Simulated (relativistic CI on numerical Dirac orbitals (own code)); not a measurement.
**Line list: Electric-dipole lines, Lv113+**

These numbers are calculated, not measured: Dirac-Coulomb-Breit CI, KLI orbitals optimised for each configuration, QED by a radiative potential, unscaled Slater integrals (own radial code, finite nucleus).

CI space (outside the closed core 1s2): 2s, 2p, 3s, 3p, 3d, 4s, 4p, 4d, 4f, 5s, 5p, 5d, 5f, 5g. Levels of other configurations are missing.

```
λ vac (nm)            Lower            Upper   A (s⁻¹)  log gf  S velocity/length
   0.02534   2p 2P°_1/2 [2]   4d 2D_3/2 [12]  4.76e+15   -0.74               0.99
   0.03120   2p 2P°_1/2 [2]    3d 2D_3/2 [7]  1.18e+16   -0.16               1.00
   0.03176   2p 2P°_3/2 [3]   5d 2D_5/2 [21]  1.60e+15   -0.84               1.00
   0.03477    2s 2S_1/2 [1]   3p 2P°_1/2 [5]  7.51e+15   -0.56               1.00
   0.03547   2p 2P°_3/2 [3]   4d 2D_5/2 [14]  3.50e+15   -0.40               1.00
   0.04722   2p 2P°_3/2 [3]    3d 2D_5/2 [8]  1.06e+16    0.33               1.00
   0.04882   2p 2P°_3/2 [3]    3d 2D_3/2 [7]  1.73e+15   -0.61               1.00
   0.05882   2p 2P°_3/2 [3]    3s 2S_1/2 [4]  2.90e+15   -0.52               1.01
   0.08521    2s 2S_1/2 [1]   2p 2P°_3/2 [3]  1.49e+15   -0.19               1.01
   0.09090   3p 2P°_3/2 [6]   5d 2D_5/2 [21]  5.91e+14   -0.36               1.00
   0.09091    3d 2D_3/2 [7]  5f 2F°_5/2 [20]  8.28e+14   -0.21               1.00
   0.09202   3p 2P°_1/2 [5]   4d 2D_3/2 [12]  6.00e+14   -0.52               0.99
   0.09637    3d 2D_5/2 [8]  5f 2F°_7/2 [23]  7.70e+14   -0.07               1.00
   0.10559    3s 2S_1/2 [4]  4p 2P°_1/2 [10]  9.28e+14   -0.51               1.01
   0.12972   3p 2P°_3/2 [6]   4d 2D_5/2 [14]  1.15e+15    0.24               1.00
   0.12975    3d 2D_3/2 [7]  4f 2F°_5/2 [13]  2.36e+15    0.55               1.00
   0.13492   3p 2P°_3/2 [6]   4d 2D_3/2 [12]  2.20e+14   -0.62               1.00
   0.13986    3d 2D_5/2 [8]  4f 2F°_7/2 [15]  2.31e+15    0.73               1.00
   0.14258    3d 2D_5/2 [8]  4f 2F°_5/2 [13]  1.49e+14   -0.56               1.00
   0.16700    3d 2D_3/2 [7]  4p 2P°_1/2 [10]  3.02e+14   -0.60               1.01
   0.16720   3p 2P°_3/2 [6]    4s 2S_1/2 [9]  7.70e+14   -0.19               1.01
   0.24061    4s 2S_1/2 [9]  5p 2P°_1/2 [17]  2.02e+14   -0.46               1.01
   0.27856  4p 2P°_3/2 [11]   5d 2D_5/2 [21]  2.31e+14    0.21               1.00
   0.27866   4d 2D_3/2 [12]  5f 2F°_5/2 [20]  4.16e+14    0.46               1.00
   0.28721    3s 2S_1/2 [4]   3p 2P°_3/2 [6]  2.45e+14    0.08               1.01
   0.28929   3p 2P°_1/2 [5]    3d 2D_3/2 [7]  1.76e+14   -0.05               1.01
   0.29090  4p 2P°_3/2 [11]   5d 2D_3/2 [19]  4.75e+13   -0.62               1.00
   0.29738  4f 2F°_5/2 [13]   5g 2G_7/2 [22]  7.19e+14    0.88               1.00
   0.29744   4d 2D_5/2 [14]  5f 2F°_7/2 [23]  4.36e+14    0.67               1.00
   0.30607  4f 2F°_7/2 [15]   5g 2G_9/2 [24]  7.16e+14    1.00               1.00
   0.30995  4f 2F°_7/2 [15]   5g 2G_7/2 [22]  2.49e+13   -0.54               1.00
   0.31855   4d 2D_5/2 [14]  5p 2P°_3/2 [18]  5.10e+13   -0.51               1.00
   0.36697   4d 2D_3/2 [12]  5p 2P°_1/2 [17]  1.40e+14   -0.25               1.01
   0.36733  4p 2P°_3/2 [11]   5s 2S_1/2 [16]  2.48e+14    0.00               1.01
   0.69920    4s 2S_1/2 [9]  4p 2P°_3/2 [11]  5.87e+13    0.24               1.01
   0.70273  4p 2P°_1/2 [10]   4d 2D_3/2 [12]  5.22e+13    0.19               1.01
    1.3992   5s 2S_1/2 [16]  5p 2P°_3/2 [18]  1.87e+13    0.34               1.02
    1.4051  5p 2P°_1/2 [17]   5d 2D_3/2 [19]  1.78e+13    0.32               1.03
    1.4399   3p 2P°_3/2 [6]    3d 2D_5/2 [8]  1.95e+12   -0.44               0.95
    3.3575  4p 2P°_3/2 [11]   4d 2D_5/2 [14]  6.63e+11   -0.17               0.97
    3.3760   4d 2D_3/2 [12]  4f 2F°_5/2 [13]  3.89e+11   -0.40               1.00
    6.5425  5p 2P°_3/2 [18]   5d 2D_5/2 [21]  2.47e+11   -0.02               0.99
    6.5827   5d 2D_3/2 [19]  5f 2F°_5/2 [20]  1.88e+11   -0.13               1.00
    7.3778   4d 2D_5/2 [14]  4f 2F°_7/2 [15]  4.05e+10   -0.58               0.99
    14.289   5d 2D_5/2 [21]  5f 2F°_7/2 [23]  2.00e+10   -0.31               0.99
```

Terms are leading LS components. Brackets give the number of a level in order of energy, since labels repeat. The list gives strong lines, with weight on those to low levels. Levels whose partners in the same complex of configurations lie outside the list can be far off, and so can their lines. Rates are taken at the computed energies, electric ones in the length gauge. A velocity-to-length ratio far from 1 marks an uncertain rate.

At this charge energies of transitions that change n are usually good to better than 1 %, and those within a shell (Δn = 0) to a few per cent.

The calculation behind this took 1.1 s (wall time) on one thread (processor not recorded).
